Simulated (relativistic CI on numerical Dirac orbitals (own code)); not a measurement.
What each ingredient does to the levels of Hs LI

Base calculation: Dirac-Coulomb-Breit CI, separate exchange-only KLI orbitals for each configuration, model QED, unscaled Slater integrals.

CI space (outside the closed core [Ar] 3d10): 4s2 4p6 4d10 4f12, 4s2 4p6 4d9 4f13, 4s2 4p6 4d10 4f11 5s, 4s2 4p6 4d8 4f14, 4s2 4p6 4d10 4f10 5s2, 4s2 4p5 4d10 4f13, 4s2 4p6 4d10 4f11 5p, 4s2 4p6 4d10 4f10 5s 5p, 4s2 4p6 4d9 4f12 5s, 4s2 4p6 4d10 4f11 5d, 4s2 4p6 4d9 4f11 5s2, 4s2 4p4 4d10 4f14, 4s2 4p6 4d10 4f10 5p2, 4s2 4p6 4d10 4f10 5s 5d, 4s 4p6 4d10 4f13, 4s2 4p6 4d8 4f13 5s, 4s2 4p6 4d10 4f11 5f, 4s2 4p6 4d9 4f12 5p, 4s2 4p5 4d9 4f14, 4s2 4p6 4d10 4f11 6s, 4s2 4p6 4d10 4f11 5g, 4s2 4p6 4d8 4f13 5d, 4s2 4p5 4d10 4f11 5s2, 4s2 4p5 4d10 4f12 5s, 4p6 4d10 4f14, 4s2 4p6 4d10 4f11 6d, 4s 4p6 4d9 4f14, 4s2 4p6 4d10 4f11 7s, 4s2 4p4 4d10 4f13 5s, 4s 4p5 4d10 4f14, 4s 4p6 4d10 4f12 5s, 4s 4p5 4d10 4f13 5s, 4p6 4d10 4f13 5s, 4s 4p6 4d10 4f12 6s, 4p6 4d10 4f13 5p. Levels of other configurations are missing.

The lowest level and the first level of each name with at least 55 % of one term (blank where a level has no safe partner in the second run):

```tsv
Level	Base (eV)	Shift (eV)
4s2 4p6 4d10 4f12 3H_6	0.000	0.000
4s2 4p6 4d10 4f12 3F_4	1.943	-0.178
4s2 4p6 4d10 4f12 3P_0	22.331	-1.975
4s2 4p6 4d10 4f12 3H_5	30.145	+0.089
4s2 4p6 4d10 4f12 3F_3	33.399	-0.189
4s2 4p6 4d10 4f12 3P_2	40.274	-0.837
4s2 4p6 4d10 4f12 1I_6	41.869	-1.155
4s2 4p6 4d10 4f12 3P_1	44.952	-1.280
4s2 4p6 4d10 4f12 3H_4	62.526	-0.011
4s2 4p6 4d10 4f12 1S_0	85.267	-2.226
4s2 4p6 4d10 4f11 5s 5I°_8	401.463	+0.950
4s2 4p6 4d10 4f11 5s 3I°_7	404.220	+0.670
4s2 4p6 4d10 4f11 5s 3D°_3	418.739	-0.578
4s2 4p6 4d10 4f11 5s 5I°_7	431.851	+1.033
```

At this charge energies of transitions that change n are usually good to better than 1 %, and those within a shell (Δn = 0) to a few per cent.

One thing was changed in a second run, which moved the levels as shown. Which?
A. Breit term removed
B. configuration mixing switched off
C. valence Slater integrals scaled by 0.9
D. QED terms removed

C. Valence Slater integrals scaled by 0.9. Scaling acts on the splittings between terms and on the mixing, and leaves the fine structure of pure LS terms nearly alone; in jj coupling it moves the levels of one term differently.

LS names give the leading component of a level, which can be under half, so a name can repeat, a term be missing and a line seem to break the LS rules.

Two timed runs behind this took 12 s of wall time each, on one thread (processor not recorded).
